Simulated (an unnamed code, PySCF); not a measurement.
Energy difference R1 + R2 → P1, each structure at its B3LYP-D3(BJ)/def2-TZVP stationary point, reached from a drawn start; harmonic modes at that level show minima.
P1, H3O2 (SMILES O.[OH]) (charge 0, multiplicity 2):
| atom | x (Å) | y (Å) | z (Å) |
|---|---|---|---|
| O | -2.0786 | 0.2524 | -0.1440 |
| H | -1.1211 | 0.0851 | 0.0158 |
| H | 1.1803 | -0.7568 | -0.4077 |
| O | 0.7268 | -0.1759 | 0.2123 |
| H | 1.2927 | 0.5953 | 0.3235 |
R1: H2O (SMILES O), charge 0, multiplicity 1.
R2: OH (SMILES [OH]), charge 0, multiplicity 2.

P less R. No zero-point or thermal terms; singlets are restricted closed shells; open shells are unrestricted; no spin–orbit coupling. One arrangement of each flexible species, with no search for the lowest. No counterpoise correction.

Run with the unnamed code with Gaussian orbitals; PySCF for the D3/D4 terms. All values are computed, each at the level named.

Question: Give the reaction energy at the level revPBE-D4/def2-TZVPPD.

Answer: -22 kJ/mol

Question: What reaction energy does B3LYP-D3(BJ)/def2-TZVPPD give?

Answer: -25 kJ/mol

Question: Estimate the reaction energy that CAM-B3LYP/def2-TZVPPD returns for this input.

Answer: -26 kJ/mol
